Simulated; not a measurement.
These are the eigenvalues of the occupied orbitals of an atom or ion with whole-number occupations (hartree). Method: scalar-relativistic Kohn-Sham, BLYP, spin-unpolarised, spherical densities, finite nucleus; Fermi nuclear charge, rms radius of each element as measured or else 0.836 A^(1/3) + 0.57 fm; computed with a radial shooting solver on a logarithmic mesh with Libxc functionals.

| orbital | eigenvalue |
|---|---|
| 1s | -5414.363 |
| 2s | -1083.723 |
| 2p | -875.2692 |
| 3s | -311.4270 |
| 3p | -254.6903 |
| 3d | -212.5511 |
| 4s | -111.2684 |
| 4p | -92.46946 |
| 4d | -76.24383 |
| 4f | -60.29856 |
| 5s | -51.47054 |
| 5p | -44.52863 |
| 6s | -29.64773 |

Which element is it, and in what charge state? The configuration may be excited.

Answer. Z = 101, mendelevium, charge +33: Md33+ in [Xe] 4f12 6s2. The list shows which subshells hold electrons but not how many an open one holds; the 1s level, -5414.4 hartree, gives Z - s = 104.1 by -(Z - s)^2/2, which with screening and relativity narrows Z to a few neighbours, and the depths of the outer levels then fix element, charge and occupations together.

Cost: the run behind this took 0.13 s of wall time on one thread (processor not recorded).
